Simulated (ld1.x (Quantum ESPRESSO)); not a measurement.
**Building the TM potential for Fe (Z = 26) (LDA (PZ), fully relativistic).**

```json
{"Element": "iron (Fe)", "Generator": "ld1.x (Quantum ESPRESSO) 7.5", "Type": "norm-conserving Troullier–Martins (Kleinman–Bylander form)", "Functional": "LDA (PZ)", "Relativity": "fully relativistic", "Frozen core": "[Ne]", "Valence charge": "16", "Reference configuration": "3s2 3p6 3d6 4s1.75 4p0.25", "Partial waves": "3s (bound): rc 1.30 bohr; 3p (bound): rc 1.00 bohr; 3d (bound): rc 1.00 bohr", "Local potential": "the d channel", "Core correction": "none"}
```

Open shells are filled in proportion to 2j + 1 (rel_dist='average').

Occupied shells without a wave of their own: 4p, 4s. They enter only through the test configuration that unscreens the potential.

All-electron outer shells of the reference configuration (LDA (PZ), scalar-relativistic, ld1.x):

```json
{"shell": "2s", "level (eV)": "-818.34", "outermost node (bohr)": "0.08", "outermost maximum (bohr)": "0.22"}
{"shell": "2p", "level (eV)": "-698.44", "outermost node (bohr)": "–", "outermost maximum (bohr)": "0.18"}
{"shell": "3s", "level (eV)": "-93.97", "outermost node (bohr)": "0.33", "outermost maximum (bohr)": "0.70"}
{"shell": "3p", "level (eV)": "-60.39", "outermost node (bohr)": "0.30", "outermost maximum (bohr)": "0.72"}
{"shell": "3d", "level (eV)": "-8.19", "outermost node (bohr)": "–", "outermost maximum (bohr)": "0.71"}
{"shell": "4s", "level (eV)": "-5.78", "outermost node (bohr)": "1.01", "outermost maximum (bohr)": "2.38"}
{"shell": "4p", "level (eV)": "-1.67", "outermost node (bohr)": "1.10", "outermost maximum (bohr)": "3.25"}
```

Q: Does this generation succeed?

A: No. ld1.x (Quantum ESPRESSO) 7.5 stopped with "run_pseudo: Errors in PS-KS equation": the pseudo-atom solver did not find the valence states with the expected number of nodes, which is the usual sign of a ghost state. Before that it printed "Warning: n=2, l=0 expected 1 nodes, found 2".

The calculation behind this lasted 1.1 s of wall time on one thread (processor not recorded).
